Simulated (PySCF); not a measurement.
**L and K shells in `[SiH3]P([SiH3])[SiH2]C1CC1`**

Species: C3H13PSi3.
Atom-mapped SMILES: `[SiH3:1][P:2]([SiH3:3])[SiH2:4][CH:5]1[CH2:6][CH2:7]1`

Method used: PySCF 2.14.0, delta-SCF UKS SCAN, pcX-2 on the ionised atom, pcseg-1 elsewhere, spin-free X2C. Vertical ΔSCF values, vacuum level as zero. The 2p values add to the ΔSCF energy of one spin-free hole a correction within the shell (spin–orbit coupling, ligand field). The splitting includes the ligand field, and 2p3/2 is the mean of two sublevels.

Question: Give the 2p3/2 and 2p1/2 binding energies and the splitting.

Answer: 
| atom | environment | 2p3/2 (eV) | 2p1/2 (eV) | splitting (eV) | mean of the shell (eV) |
| --- | --- | --- | --- | --- | --- |
| Si1/Si3 | SiH3 silicon | 106.57 | 107.19 | 0.62 | 106.77 |
| P2 | three-coordinate phosphorus | 135.23 | 136.12 | 0.89 | 135.52 |
| Si4 | SiH2 silicon | 106.34 | 106.97 | 0.63 | 106.55 |

Question: What are the 1s binding energies of the same atoms?

Answer: Si1/Si3 1846.34 eV; P2 2148.70 eV; Si4 1846.14 eV.

Question: Which Kα1 and Kα2 emission energies and wavelengths follow?

Answer: The photon carries the difference of the 1s-hole and 2p-hole states, both at the ground state's geometry; λ = 12398.42 eV Å/E.

```json
{"atom": "Si1/Si3", "Kα1 (eV)": "1739.77", "Kα2 (eV)": "1739.15", "λ(Kα1) (Å)": "7.1265", "λ(Kα2) (Å)": "7.1290"}
{"atom": "P2", "Kα1 (eV)": "2013.47", "Kα2 (eV)": "2012.58", "λ(Kα1) (Å)": "6.1577", "λ(Kα2) (Å)": "6.1605"}
{"atom": "Si4", "Kα1 (eV)": "1739.80", "Kα2 (eV)": "1739.17", "λ(Kα1) (Å)": "7.1263", "λ(Kα2) (Å)": "7.1289"}
```

Over the 2 silicon sites the 1s value ranges over 0.20 eV, 2p3/2 over 0.23 eV and Kα1, their difference, over 0.03 eV.

2p1/2 minus 2p3/2 by element: Si (Z = 14) 0.62 eV, P (Z = 15) 0.89 eV.

Question: And the 1s levels of the other atoms?

Answer: C5 (sp3 carbon bound to silicon) 290.23 eV; C6/C7 (three-membered-ring carbon) 290.71 eV.

Topologically equivalent atoms share the value of their first member; where this conformer doesn't relate them by symmetry, their own values could differ. The structure is a single PBE0-D3(BJ)/def2-SVP conformer in the gas phase; no vibrational or solvent corrections.

Time: 2.1 min of wall time; peak memory 0.68 GiB. Hardware: one thread of an Intel Xeon 6975P-C, shared host with 192 logical CPUs at a one-minute load of 89.

Shape of the structure used: `[SiH3:1][P:2]([SiH3:3])[SiH2:4][CH:5]1[CH2:6][CH2:7]1`: Si1–P2–Si4–C5 62°, P2–Si4–C5–C6 -158°.
